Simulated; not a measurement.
Reactions of C$_{2}$H$_{10}$BNSi (`BN(C)[SiH2]C`).

Computed with an electronic-structure code on PBE0-D4/def2-TZVP structures; ΔE is electronic, products minus reactants. CCSD(T)/CBS is the MP2 limit (def2-TZVPP, def2-QZVPP) plus CCSD(T) − MP2 in def2-TZVPP, frozen cores. This one scheme is used for every species. Double bonds are as drawn, so ΔE can hold a change between cis and trans. DFT in def2-TZVPP. def2 core potentials past Kr. For Br, Sn, Ti outer-core shells are correlated without core-valence functions, which leaves a few kJ/mol of doubt a bond. Scalar relativity is left out up to krypton. Each species was taken in one conformer, which may not be the lowest.

| reaction | ωB97X-V (eV) | MP2/CBS(def2) (eV) | CCSD/CBS(def2) (eV) | ωB97M-V (eV) | CCSD(T)/CBS(def2) (eV) |
| --- | --- | --- | --- | --- | --- |
| `BN(C)[SiH2]C` + `OB[SiH3]` → `C[SiH2]OB[SiH3]` + `BNC` | -0.52 | -0.48 | -0.53 | -0.51 | -0.50 |
| `BN(C)[SiH2]C` + H₂S → CH₃SH + `BN(C)[SiH3]` | 0.60 | 0.64 | 0.62 | 0.63 | 0.63 |
| `BN(C)[SiH2]C` + `C[NH][AlH][Cl]` → `C[N](C)[AlH][Cl]` + `BN[SiH2]C` | -0.06 | -0.05 | -0.05 | -0.06 | -0.05 |
| `BN(C)[SiH2]C` + `C[CH2][SnH3]` → `C[CH](C)[SnH3]` + `BN[SiH2]C` | -0.30 | -0.37 | -0.34 | -0.31 | -0.34 |
| `BN(C)[SiH2]C` + `F/C=C/Cl` → `C[SiH2]/C(Cl)=C\F` + `BNC` | 0.27 | 0.29 | 0.31 | 0.27 | 0.29 |
| `BN(C)[SiH2]C` + `NBBr` → `CNBBr` + `BN(C)[SiH3]` | 0.76 | 0.84 | 0.79 | 0.81 | 0.79 |
| `BN(C)[SiH2]C` + NH₃ → `C[SiH2]N` + `BNC` | -0.08 | -0.02 | -0.06 | -0.08 | -0.04 |
| `BN(C)[SiH2]C` + silanol → `C[SiH2]O[SiH3]` + `BNC` | -0.77 | -0.72 | -0.78 | -0.75 | -0.74 |
| `BN(C)[SiH2]C` + `[SH][Ti]([Cl])([Cl])[Cl]` → `C[SiH2][S][Ti]([Cl])([Cl])[Cl]` + `BNC` | -0.42 | -0.54 | -0.42 | -0.42 | -0.46 |

Largest T1 diagnostic: 0.026, for `[SH][Ti]([Cl])([Cl])[Cl]`, so its coupled-cluster energy is less sure.

Wall times of runs on species here (3 to 15 atoms): PBE0-D4/def2-TZVPP single point (22 runs), 0.25 to 8.6 s each on 2 to 4 threads, plus one NVIDIA H100 GPU for 2 of the runs; PBE0-D4/def2-TZVP vibrational analysis (21 runs), 2.9 s to 6.1 min each on 2 to 4 threads, plus one NVIDIA H100 GPU for one of the runs. They ran on various AMD EPYC, Arm Neoverse and Intel Xeon processors (where recorded). Some hosts and some GPUs were shared, and the program was a development build.
